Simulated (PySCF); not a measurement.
# How methods differ on the ionisation energy of Md⁷⁹⁺

Md⁷⁹⁺ [Ar] 3d4 [3d3/2^4, M_J = 0] → Md⁸⁰⁺ [Ar] 3d3 [3d3/2^3, M_J = 3/2], as a difference of total energies. All numbers are calculated (PySCF 2.14, the two-component X2C-1e Hamiltonian, in an uncontracted even-tempered set (15 s from 32 bohr⁻², ratio 2.8; 13 p from 42 bohr⁻², ratio 2.8; 8 d from 42 bohr⁻², ratio 2.8; 3 f from 130 bohr⁻², ratio 3)). Correlated levels: [Ne] frozen; the 70 highest virtual spinors dropped. "Screened" scales the spin-orbit matrix elements by Boettger's factors to mimic the two-electron term; Breit and QED terms are absent.

```
                    method  ionisation energy (eV)
           GHF (spin-free)                 10767.5
          GMP2 (spin-free)                 10767.7
 GHF (screened spin-orbit)                 10940.1
GMP2 (screened spin-orbit)                 10941.0
```

Breit and QED terms and the two-electron picture change are absent.

The spin-free rows relax to the high-spin LS determinant and lack the spin-orbit shift.

The labels give the starting determinants; with spin-orbit coupling the two ends relaxed to ⟨J²⟩ = 0.00, ⟨L²⟩ = 2.66, ⟨S²⟩ = 2.66 and ⟨J²⟩ = 3.75, ⟨L²⟩ = 7.57, ⟨S²⟩ = 2.23.

For comparison: 10930 ± 140 eV (theoretical estimate listed by NIST; NIST Atomic Spectra Database, ionization energies).
